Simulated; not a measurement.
Reactions of CH$_{3}$FS$_{2}$W (`[CH3][W]([F])(=[S])=[S]`).

Computed with an electronic-structure code on PBE0-D4/def2-TZVP structures; ΔE is electronic, products minus reactants. CCSD(T)/CBS is the MP2 limit (def2-TZVPP, def2-QZVPP) plus CCSD(T) − MP2 in def2-TZVPP, frozen cores. This one scheme is used for every species. DFT in def2-TZVPP. def2 core potentials past Kr. For Se, W outer-core shells are correlated without core-valence functions, which leaves a few kJ/mol of doubt a bond. Scalar relativity is left out up to krypton. Each species was taken in one conformer, which may not be the lowest.

```
                                                                                                       reaction  CCSD(T)/CBS(def2) (kJ/mol)
                        `[CH3][W]([F])(=[S])=[S]` + `C[Se]B(Cl)Cl` → `[CH3][W](=[S])(=[S])[Cl]` + `C[Se]B(F)Cl`                         -58
                              `[CH3][W]([F])(=[S])=[S]` + `OC(F)[SeH]` → `[F][W]([F])(=[S])=[S]` + `CC(O)[SeH]`                           ?
                                           `[CH3][W]([F])(=[S])=[S]` + `BO` → `[CH3][W]([OH])(=[S])=[S]` + `BF`                          15
                                        `[CH3][W]([F])(=[S])=[S]` + `C#COC` → `C[O][W]([F])(=[S])=[S]` + `C#CC`                        -181
`[CH3][W]([F])(=[S])=[S]` + `[NH2][W](=[O])([OH])=[S]` → `[CH3][W]([NH2])(=[S])=[S]` + `[O]=[W]([OH])([F])=[S]`                         -11
```

(1) Fill in the missing values. (Best estimate.)

Largest T1 diagnostic: 0.023, for `[O]=[W]([OH])([F])=[S]`.

## Answers

(1) The program gave: `[CH3][W]([F])(=[S])=[S]` + `OC(F)[SeH]` → `[F][W]([F])(=[S])=[S]` + `CC(O)[SeH]`: -123.1 kJ/mol.

Wall-clock times of runs on species here (4 to 10 atoms): PBE0-D4/def2-TZVPP single point (16 runs), 0.3 to 12 s each; CCSD(T)/def2-TZVPP single point (16 runs), 0.8 s to 6.1 min each. They ran on 2 to 8 threads of various AMD EPYC, Arm Neoverse and Intel Xeon processors (where recorded). Some hosts were shared with other jobs. The program was a development build.
